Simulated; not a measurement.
Q: Isoelectronic series with 24 electrons, each ion in its NIST ground configuration. All-electron calculation, scalar-relativistic Kohn-Sham, LDA (Slater exchange, Perdew-Wang correlation), spin-unpolarised, spherical densities, finite nucleus; Fermi nuclear charge, rms radius of each element as measured or else 0.836 A^(1/3) + 0.57 fm. Program: a radial shooting solver on a logarithmic mesh with Libxc functionals. Total energies (hartree) and orbital eigenvalues (eV) (* marks an orbital that is empty in some or all of the ions):

| ion | configuration | E (hartree) | 3d | 4s* |
|---|---|---|---|---|
| Cr | [Ar] 3d5 4s1 | -1048.47850 | -3.1289 | -4.1914 |
| Cu5+ | [Ar] 3d6 | -1644.43649 | -95.6557 | -62.8925 |
| Se10+ | [Ar] 3d6 | -2386.84262 | -279.5963 | -172.3851 |
| Ru20+ | [Ar] 3d6 | -4319.14250 | -882.6864 | -528.9785 |
| In25+ | [Ar] 3d6 | -5515.83692 | -1299.720 | -776.5407 |
| Pr35+ | [Ar] 3d6 | -8393.1806 | -2364.397 | -1415.378 |
| Gd40+ | [Ar] 3d6 | -10085.5794 | -3012.516 | -1809.767 |
| Tm45+ | [Ar] 3d6 | -11956.8455 | -3738.320 | -2256.823 |
| W50+ | [Ar] 3d6 | -14015.7835 | -4542.288 | -2759.072 |
| Au55+ | [Ar] 3d6 | -16273.0254 | -5424.969 | -3319.587 |
| Po60+ | [Ar] 3d6 | -18741.0337 | -6386.979 | -3942.051 |
| Ac65+ | [Ar] 3d6 | -21435.0311 | -7428.994 | -4630.974 |
| Pu70+ | [Ar] 3d6 | -24372.7673 | -8551.757 | -5391.755 |
| Es75+ | [Ar] 3d6 | -27578.9640 | -9756.038 | -6231.600 |
| Rf80+ | [Ar] 3d6 | -31079.5132 | -11042.71 | -7158.623 |
| Mt85+ | [Ar] 3d6 | -34911.3748 | -12412.66 | -8183.858 |

Estimate the row of Xe30+ ([Ar] 3d6).

A: E (hartree) -6872.04406; 3d -1793.566; 4s* -1071.543.

Run times: 17 timed runs behind this needed 0.07 to 0.15 s of wall time each (median 0.09 s), on one thread (processor not recorded).
